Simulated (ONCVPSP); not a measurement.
# Pseudopotential generation for ruthenium: ONCV, revPBE, fully relativistic.

| Quantity | Value |
| --- | --- |
| Element | ruthenium |
| Generator | ONCVPSP 4.0.1 |
| Type | optimised norm-conserving Vanderbilt (ONCV) |
| Functional | revPBE |
| Relativity | fully relativistic |
| Frozen core | [Ar] 3d10 |
| Valence charge | 16 |
| Reference configuration | 4s2 4p6 4d7 5s1 |
| Partial waves | 4s+5s: rc 1.80 bohr, ncon 5, nbas 9, qcut 5.9 1/bohr, 2 projectors; 4p: rc 1.75 bohr, ncon 4, nbas 7, qcut 7 1/bohr, 1 projector; 4d: rc 0.45 bohr, ncon 4, nbas 8, qcut 23.5 1/bohr, 1 projector; f scattering state at 0.32 Ha: rc 1.65 bohr, ncon 4, nbas 9, qcut 6.8 1/bohr, 3 projectors, debl 2.7 Ha |
| Local potential | polynomial inside 0.40 bohr (lpopt 1, dvloc0 1 Ha) |
| Core correction | Teter function fitted to the true core (icmod 2), fcfact 0.15 |

Open shells are filled in proportion to 2j + 1.

All-electron outer shells of the reference configuration (revPBE, scalar-relativistic, ld1.x):

```tsv
shell	level (eV)	outermost node (bohr)	outermost maximum (bohr)
3d	-273.02	–	0.30
4s	-76.31	0.48	0.92
4p	-46.36	0.49	0.98
4d	-5.14	0.48	1.21
5s	-4.14	1.24	2.73
```

Question: Does the generator finish with these settings?

Answer: No. ONCVPSP 4.0.1 stopped with "oncvpsp_r: lschvkbb convergence ERROR, n= 3 l= 2": the bound-state solver with the separable projectors failed. The 4d radius of 0.45 bohr lies inside the outermost node of the all-electron wave at 0.48 bohr.

Run time: the ONCVPSP run behind this lasted 5.4 s of wall time on one thread (processor not recorded).
